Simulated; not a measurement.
Geometry optimisation, DFT PBE, scalar-relativistic, plane waves, PAW.

Input:

```yaml
crystal:
  lattice:
    - [5.048742, 0.0, 0.0]
    - [0.0, 5.048742, 0.0]
    - [0.0, 0.0, 16.379219]
  atoms:
    - { symbol: H, position: [0.42778688, 0.0, 0.06105297] }
    - { symbol: H, position: [0.07221316, 0.0, 0.06105297] }
    - { symbol: H, position: [0.92778692, 0.0, 0.06105297] }
    - { symbol: H, position: [0.5722132, 0.0, 0.06105297] }
    - { symbol: H, position: [0.42778688, 0.50000004, 0.06105297] }
    - { symbol: H, position: [0.07221316, 0.50000004, 0.06105297] }
    - { symbol: H, position: [0.92778692, 0.50000004, 0.06105297] }
    - { symbol: H, position: [0.5722132, 0.50000004, 0.06105297] }
    - { symbol: C, position: [0.25000002, 0.0, 0.09980329] }
    - { symbol: C, position: [0.75000006, 0.0, 0.09980329] }
    - { symbol: C, position: [0.25000002, 0.50000004, 0.09980329] }
    - { symbol: C, position: [0.75000006, 0.50000004, 0.09980329] }
    - { symbol: C, position: [0.25000002, 0.25000002, 0.15429307] }
    - { symbol: C, position: [0.75000006, 0.25000002, 0.15429307] }
    - { symbol: C, position: [0.25000002, 0.75000006, 0.15429307] }
    - { symbol: C, position: [0.75000006, 0.75000006, 0.15429307] }
    - { symbol: C, position: [0.0, 0.25000002, 0.20878285] }
    - { symbol: C, position: [0.50000004, 0.25000002, 0.20878285] }
    - { symbol: C, position: [0.0, 0.75000006, 0.20878285] }
    - { symbol: C, position: [0.50000004, 0.75000006, 0.20878285] }
    - { symbol: C, position: [0.0, 0.0, 0.26327263] }
    - { symbol: C, position: [0.50000004, 0.0, 0.26327263] }
    - { symbol: C, position: [0.0, 0.50000004, 0.26327263] }
    - { symbol: C, position: [0.50000004, 0.50000004, 0.26327263] }
    - { symbol: C, position: [0.25000002, 0.0969069, 0.31165711] }
    - { symbol: C, position: [0.75000006, 0.0969069, 0.31165711] }
    - { symbol: C, position: [0.25000002, 0.40309314, 0.31165711] }
    - { symbol: C, position: [0.75000006, 0.40309314, 0.31165711] }
    - { symbol: F, position: [0.75000006, 0.00291223, 0.38947026] }
    - { symbol: F, position: [0.25000002, 0.49708781, 0.38947026] }
    - { symbol: F, position: [0.75000006, 0.49708781, 0.38947026] }
    - { symbol: Ga, position: [0.99253006, 0.07252197, 0.46578647] }
basis:
  ecutwfc: 420.0
kpoints:
  mp_grid: { grid: [2, 2, 1] }
hamiltonian:
  xc: pbe
  pseudopotentials: { kind: paw, paw: { folder: soft_1 } }
scf:
  occupations: { method: gaussian, width: 0.05 }
  lower_state_search: "off"
relax:
  f_tol: 0.03
  max_steps: 60
  adjacent_minimum: "off"
  constraints: [{ sites: [0, 1, 2, 3, 4, 5, 6, 7, 8, 9, 10, 11, 12, 13, 14, 15] }]
output:
  write_density: true
  write_potential: true
  elf: true
  volumetric_format: npy
```

Run as:

```bash
$ dft run input.yaml --threads 1 --pin off --max-ram 3072MiB --backend cpu --events-out ev --progress --plain --runs-dir out
```

Q: Where does it end, and by what steps?

A: The forces met the threshold. Limits of this set-up: coarse k mesh, thin slab, slab without dipole correction. After 10 steps the energy has fallen by 3.162 eV; Ga32 moved furthest, 1.39 Å. Parted: F29–Ga32 (1.78 → 2.69 Å). Joined: C25–Ga32 (2.84 → 2.23 Å).

```
step  energy less start (eV)  largest force component (eV/Å)  accepted
   0                  0.0000                           4.048       yes
   1                 -1.8366                           2.771       yes
   2                 -2.3924                           1.799       yes
   3                 -2.6996                           1.191       yes
   4                 -2.9039                           0.798       yes
   5                 -3.0424                           0.500       yes
   6                 -3.1253                           0.271       yes
   7                 -3.1578                           0.082       yes
   8                 -3.1596                           0.112       yes
   9                 -3.1615                           0.031       yes
  10                 -3.1616                           0.003       yes
```

```xyz
32
Lattice="5.0487 0.0000 0.0000 0.0000 5.0487 0.0000 0.0000 0.0000 16.3792" Properties=species:S:1:pos:R:3
H 2.160 0.000 1.000
H 0.365 0.000 1.000
H 4.684 0.000 1.000
H 2.889 0.000 1.000
H 2.160 2.524 1.000
H 0.365 2.524 1.000
H 4.684 2.524 1.000
H 2.889 2.524 1.000
C 1.262 0.000 1.635
C 3.787 0.000 1.635
C 1.262 2.524 1.635
C 3.787 2.524 1.635
C 1.262 1.262 2.527
C 3.787 1.262 2.527
C 1.262 3.787 2.527
C 3.787 3.787 2.527
C -0.002 1.257 3.357
C 2.526 1.257 3.357
C 0.003 3.788 3.489
C 2.521 3.788 3.489
C 0.015 0.075 4.337
C 2.510 0.075 4.337
C 0.002 2.447 4.325
C 2.523 2.447 4.325
C 1.262 0.440 5.189
C 3.787 0.438 5.100
C 1.262 2.044 5.115
C 3.787 2.066 5.121
F 3.786 -0.016 6.428
F 1.262 2.619 6.419
F 3.787 2.498 6.430
Ga 6.311 -0.063 7.361
```

Whether the end is a true minimum wasn't checked by a vibrational analysis.

Time of the run: 90 s on 1 thread of Arm Neoverse V2 (shared host), peak memory 0.65 GiB.
